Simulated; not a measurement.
`C=[C]([AlH2])[SiH2]S` + `CNC` → `CN(C)[SiH2]S` + `C=[CH][AlH2]`  (ligand exchange at the Si–C bond)

Isolated molecules relaxed with PBE0-D4/def2-TZVP; ΔE leaves out vibrations. CBS: MP2 limit from def2 TZ/QZ plus the TZ coupled-cluster correction, frozen cores. DFT in def2-TZVPP. B3LYP here is the variant with VWN-RPA as its local correlation; programs differ in this. Each species was taken in one conformer, which may not be the lowest. Close contacts that the SMILES don't draw, and that count in the energies: S···Al 2.57 Å in `C=[C]([AlH2])[SiH2]S`.

`C=[C]([AlH2])[SiH2]S`:

Z-matrix (Å, degrees):
```
Al
C 1 1.997
S 1 2.574 2 82.4
Si 1 2.941 2 37.9 3 17.4
H 1 1.591 2 118.6 3 -102.5
H 1 1.591 2 116.5 3 97.8
C 2 1.334 1 133.0 3 153.2
H 3 1.346 1 92.4 2 -79.2
H 4 1.488 1 143.2 2 -77.7
H 4 1.484 1 106.6 2 110.3
H 7 1.091 2 123.7 1 -172.5
H 7 1.090 2 122.0 1 7.3
```

`CNC`:

Cartesian coordinates in Å:
```
C 0.536 -0.775 -0.756
N -0.586 0.060 -0.397
C -0.455 0.636 0.921
H 0.419 -1.139 -1.779
H 0.566 -1.648 -0.097
H 1.515 -0.271 -0.678
H -0.699 0.796 -1.082
H -0.479 -0.162 1.670
H -1.297 1.302 1.123
H 0.480 1.202 1.074
```

`CN(C)[SiH2]S`:

Z-matrix (Å, degrees):
```
C
N 1 1.444
H 1 1.097 2 110.3
H 1 1.092 2 110.5 3 -119.1
H 1 1.099 2 112.4 3 120.4
C 2 1.443 1 113.6 3 -58.4
Si 2 1.709 1 120.4 3 145.0
H 6 1.097 2 110.4 1 59.2
H 6 1.092 2 110.5 1 178.2
H 6 1.100 2 112.5 1 -60.9
S 7 2.153 2 117.3 1 69.6
H 7 1.483 2 106.5 1 -168.3
H 7 1.482 2 108.8 1 -45.6
H 11 1.344 7 94.8 2 70.2
```

`C=[CH][AlH2]`:

Z-matrix (Å, degrees):
```
C
C 1 1.337
H 1 1.089 2 123.0
H 1 1.089 2 121.7 3 180.0
Al 2 1.938 1 119.6 3 -180.0
H 2 1.090 1 116.7 3 -0.0
H 5 1.588 2 122.1 1 179.9
H 5 1.588 2 116.8 1 -0.1
```

| level | ΔE (kJ/mol) | difference from CCSD(T)/CBS |
| --- | --- | --- |
| PBE-D4 | -14.6 | 17.3 |
| r2SCAN-D4 | -22.2 | 9.7 |
| PBE0-D4 | -18.5 | 13.4 |
| B3LYP-D4 | -33.7 | -1.8 |
| ωB97X-V | -30.9 | 1.0 |
| ωB97M-V | -30.2 | 1.7 |
| B2PLYP | -36.7 | -4.8 |
| PBE | -16.6 | 15.3 |
| r2SCAN | -22.2 | 9.7 |
| PBE0 | -20.1 | 11.8 |
| B3LYP | -37.4 | -5.5 |
| HF/def2-TZVPP | -54.7 | -22.8 |
| MP2/def2-TZVPP | -32.3 | -0.4 |
| SCS-MP2/def2-TZVPP | -36.3 | -4.4 |
| CCSD/def2-TZVPP | -36.3 | -4.4 |
| CCSD(T)/def2-TZVPP | -31.9 | 0.0 |
| HF/def2-QZVPP | -55.8 | -23.9 |
| MP2/def2-QZVPP | -32.7 | -0.8 |
| SCS-MP2/def2-QZVPP | -36.7 | -4.8 |
| HF/CBS(def2) | -55.9 | -24.0 |
| MP2/CBS(def2) | -32.3 | -0.4 |
| CCSD/CBS(def2) | -36.2 | -4.3 |
| CCSD(T)/CBS | -31.9 | 0 |

Largest T1 diagnostic among the species: 0.012.

From PBE to PBE0 (25 % exact exchange), in def2-TZVPP and without D4, ΔE moves by −3.5 kJ/mol. In def2-TZVPP, CCSD(T) changes the Hartree–Fock value by +22.7 kJ/mol (the triples alone add +4.3 kJ/mol) and MP2 changes it by +22.3 kJ/mol. The D4 term adds +3.7 kJ/mol with B3LYP and +1.6 kJ/mol with PBE0; it sums over pairs of atoms, weighted by their polarisabilities, and B3LYP, whose exchange is more repulsive, gets the larger term.

CCSD(T)/CBS has its own doubt, a few kJ/mol and more with outer-core shells, so smaller differences from it don't rank the levels.

Wall times of runs on species here (8 to 14 atoms): PBE-D4/def2-TZVPP single point (4 runs), 1.8 to 3.2 s each; B3LYP-D4/def2-TZVPP single point (4 runs), 2.3 to 6.5 s each; B97M-V/def2-TZVPP single point (3 runs), 5.5 to 12 s each; wB97M-V/def2-TZVPP single point (4 runs), 6 to 16 s each; MP2/def2-QZVPP single point (4 runs), 12 to 34 s each; PBE0-D4/def2-TZVP vibrational analysis (3 runs), 67 s to 3.7 min each. They ran on 2 to 4 threads of Arm Neoverse V2 (where recorded). Some hosts were shared with other jobs. The program was a development build.
